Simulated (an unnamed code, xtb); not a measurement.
Two isomers of CH4BFGe

Structure I is `B[CH2][Ge][F]`, a singlet and structure II is `C[B](F)[GeH]`, a singlet. Both are isolated molecules in the gas phase, relaxed with PBE0-D3(BJ)/def2-SVP; the shapes shown needn't be the lowest conformers.

I (Å):

```yaml
atoms:
  - { symbol: C, position_ang: [-1.2909, 0.4786, 0.2537] }
  - { symbol: B, position_ang: [-0.4590, -0.6306, -0.4035] }
  - { symbol: F, position_ang: [-0.2715, -1.3143, 2.2410] }
  - { symbol: Ge, position_ang: [-1.2756, 0.1456, 2.2389] }
  - { symbol: H, position_ang: [-0.8965, 1.5096, 0.1898] }
  - { symbol: H, position_ang: [-2.3738, 0.4951, 0.0310] }
  - { symbol: H, position_ang: [0.7336, -0.4978, -0.5591] }
  - { symbol: H, position_ang: [-0.9760, -1.6706, -0.7429] }
```

II (Å):

```yaml
atoms:
  - { symbol: C, position_ang: [1.2907, -0.8492, 1.6700] }
  - { symbol: B, position_ang: [1.2892, 0.6639, 1.2513] }
  - { symbol: F, position_ang: [2.1068, 1.4872, 1.9158] }
  - { symbol: Ge, position_ang: [0.0941, 1.3596, -0.3386] }
  - { symbol: H, position_ang: [0.5222, -1.4700, 1.1857] }
  - { symbol: H, position_ang: [1.1790, -0.9379, 2.7641] }
  - { symbol: H, position_ang: [2.2782, -1.2770, 1.4178] }
  - { symbol: H, position_ang: [-1.0609, 1.5706, 0.7481] }
```

Q: Estimate which is lower in electronic energy at CCSD(T)/def2-TZVP, and by roughly how much.

A: Too close to call at this level: CCSD(T)/def2-TZVP gives E(II) − E(I) = −2.13 kJ/mol.

How the difference moves with the method:

| level | geometry | E(II) − E(I) (kJ/mol) | departure from the last row (kJ/mol) | job, with rough time for the two |
| --- | --- | --- | --- | --- |
| PBE0-D3(BJ)/def2-SVP | PBE0-D3(BJ)/def2-SVP | −23.80 | −21.67 | optimisation, 1.8 min |
| HF/def2-TZVP | PBE0-D3(BJ)/def2-SVP | −8.91 | −6.78 | part of the CCSD(T) run |
| MP2/def2-TZVP | PBE0-D3(BJ)/def2-SVP | +7.41 | +9.54 | part of the CCSD(T) run |
| CCSD(T)/def2-TZVP | PBE0-D3(BJ)/def2-SVP | −2.13 |  | single point, 1.9 min |

As drawn, II has 1 B–F, 1 B–Ge, 1 C–H, 1 Ge–H in place of 1 C–Ge, 1 F–Ge, 2 B–H.

The largest departure from CCSD(T)/def2-TZVP is that of PBE0-D3(BJ)/def2-SVP, 21.67 kJ/mol. Levels run at GFN2-xTB geometries aren't shown.

With harmonic frequencies from PBE0-D3(BJ)/def2-SVP (ideal gas, rigid rotor, one conformer each, 298.15 K, 1 atm): the zero-point term adds 0.00 kJ/mol; ΔH is −1.04 and ΔG −3.60 kJ/mol.

The correlated steps freeze 12 core orbitals; the filled d shell of Ge is correlated, in a basis made for valence electrons. Mirror images aren't counted in ΔG. Programs: unnamed code; the last row on 2 threads of Arm Neoverse V2 on a shared host.
